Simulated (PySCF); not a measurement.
Cost against size for one kind of job: PySCF 2.14.0, PBE0-D3(BJ)/def2-SVP geometry optimisation, gas phase, def2 core potentials past Kr; work: geometry optimisation from a GFN2-xTB start. Hardware: x86-64 server, one thread, shared host. The host was shared with other jobs, so the times are rough.

| species (SMILES) | atoms | electrons | basis functions | SCF cycles | gradient evaluations | wall time |
| --- | --- | --- | --- | --- | --- | --- |
| [NH]=[Mo](=[NH])([F])[F] | 7 | 76 | 97 | 50 | 6 | ? |
| C[C@@]12C[C@@H]1[C@H]2F | 13 | 46 | 119 | 65 | 11 | 94 s |
| C/C=C1\C[C@H]1F | 13 | 46 | 119 | 33 | 5 | 17 s |
| CCC[C@@H](C)[S-] | 17 | 58 | 143 | 25 | 4 | 33 s |
| CC(C)[C@H](C)[S-] | 17 | 58 | 143 | 31 | 5 | 57 s |
| CCCCC[S-] | 17 | 58 | 143 | 24 | 4 | ? |
| CO[SiH2]N[SiH2]C#N | 15 | 70 | 146 | 37 | 5 | 42 s |

Q: Estimate the withheld figures.

A: `[NH]=[Mo](=[NH])([F])[F]`: 30 s; `CCCCC[S-]`: 22 s.

Q: Which species took longest, and how many times the shortest run?

A: `C[C@@]12C[C@@H]1[C@H]2F`, at 94 s: about 5.5 times the shortest (17 s).
